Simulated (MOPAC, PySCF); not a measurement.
Protons, H atoms and electrons added to or taken from C=CC#N. Gas-phase values, no solvent. One relaxed conformer stands for each flexible species; it need not be the lowest. Strings in code marks are SMILES.

Quantity: electronic energy of isomers of C3H2N, doublet states, relative to `C=[C]C#N`, in kJ/mol. Semi-empirical values (MOPAC) are differences of heats of formation.

Level 1: B3LYP/3-21G // r2SCAN-D4/def2-TZVP (PySCF)
Level 2: M06-2X/6-31G* // r2SCAN-D4/def2-TZVP (PySCF)
Level 3: PBE/6-31G* // r2SCAN-D4/def2-TZVP (PySCF)
Level 4: PM6 // r2SCAN-D4/def2-TZVP (MOPAC)

```json
[
 {"species": "`[H]/[C]=C/C#N`", "level 2": "28.39", "level 3": "56.3", "level 4": "32.51"}
]
```

Problem. What does level 1 give for each?

Solution. 
- `[H]/[C]=C/C#N`: 53.2
